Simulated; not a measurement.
The same ligand exchange along the group C, Si, Ge.

Program: an electronic-structure code. Geometries: PBE0-D4/def2-TZVP. ΔE: electronic, gas phase. CBS: MP2 limit from def2 TZ/QZ plus the TZ coupled-cluster correction, frozen cores. This one scheme is used for every species. DFT in def2-TZVPP. B3LYP here is the variant with VWN-RPA as its local correlation; programs differ in this. For Ge, Se outer-core shells are correlated without core-valence functions, which leaves a few kJ/mol of doubt a bond. Scalar relativity is left out up to krypton. One conformer a species, not always the lowest.

```tsv
reaction	MP2/CBS(def2) (kcal/mol)	B3LYP-D4 (kcal/mol)
`OCCO` + H₂Se → `OC[SeH]` + CH₃OH	5.1	4.9
`O[SiH2][SiH2]O` + H₂Se → `O[SiH2][SeH]` + silanol	-22.6	-18.5
`[OH][GeH2][GeH2][OH]` + H₂Se → `[OH][GeH2][SeH]` + `[OH][GeH3]`	-12.6	-10.3
```

(1) Give the CCSD(T)/CBS values in the same order. (An estimate is asked.)

Largest T1 diagnostic: 0.012, for `[OH][GeH2][GeH2][OH]`.

## Answers

(1) The calculation gave: 5.9, -20.1, -11.2 kcal/mol.

Wall times of runs on species here: PBE0-D4/def2-TZVP vibrational analysis (9 runs), 4.5 s to 3 min each. They ran on 2 to 4 threads of various AMD EPYC, Arm Neoverse and Intel Xeon processors (where recorded). Some shared hosts; development build.
